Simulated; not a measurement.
Dynamic dipole polarisability and lines of the radium ion Ra2+, [Rn]. Method: scalar-relativistic Kohn-Sham, LDA (Slater exchange, Perdew-Wang correlation), spin-unpolarised, spherical densities, finite nucleus; Fermi nuclear charge, rms radius of each element as measured or else 0.836 A^(1/3) + 0.57 fm; computed with a radial shooting solver on a logarithmic mesh with Libxc functionals. Time-dependent linear response with the Hartree and adiabatic LDA kernel, continuum included through the Sternheimer equations, no spin-orbit coupling, so fine structure and intercombination lines are absent. Lines are the poles of the dipole polarisability below minus the highest occupied eigenvalue, found on a grid refined at the orbital gaps; the lowest seven at most are given, and weak or close lines can be missed. The first line takes the name of the lowest orbital gap if no other gap lies below it; otherwise a line is named after a gap within 0.6 % of it, if that gap stands alone.

photon energy (eV),alpha (bohr^3)
0,13.76
0.474,13.77
2.370,13.94
4.265,14.35
6.161,15.06
8.057,16.18
9.953,17.91
11.849,20.74
13.744,26.05
15.640,44.43
17.536,38.87
19.432,281.3
21.327,-43.95
23.223,-4.159
25.119,-29.29
27.015,-5.632

Lines (eV, oscillator strength): 16.318 (75.98 nm, 6p-7s), f = 0.465; 19.731 (62.84 nm, unassigned), f = 4.45; 23.598 (52.54 nm, 6p-8s), f = 0.161; 24.691 (50.21 nm, unassigned), f = 0.651; 25.853 (47.96 nm, 6p-9s), f = 0.0616; 26.337 (47.08 nm, unassigned), f = 0.233; 27.162 (45.65 nm, 6p-9d), f = 0.113. Higher lines, where found, are left out when the end of the mesh affects them. Those listed give 81 % of the static polarisability (sum of f/w^2). Orbital energy gaps for comparison: 6p-7s 16.216 eV; 6p-6d 17.067 eV; 6p-8s 23.565 eV; 6p-7d 24.269 eV; 6p-9s 25.840 eV. At laser wavelengths: 1550 nm 13.78, 1064 nm 13.81, 780 nm 13.84, 532 nm 13.93, 355 nm 14.15, 266 nm 14.47, 193 nm 15.19 bohr^3.

Cost: the calculation behind this took 8.8 s of wall time on one thread (processor not recorded).
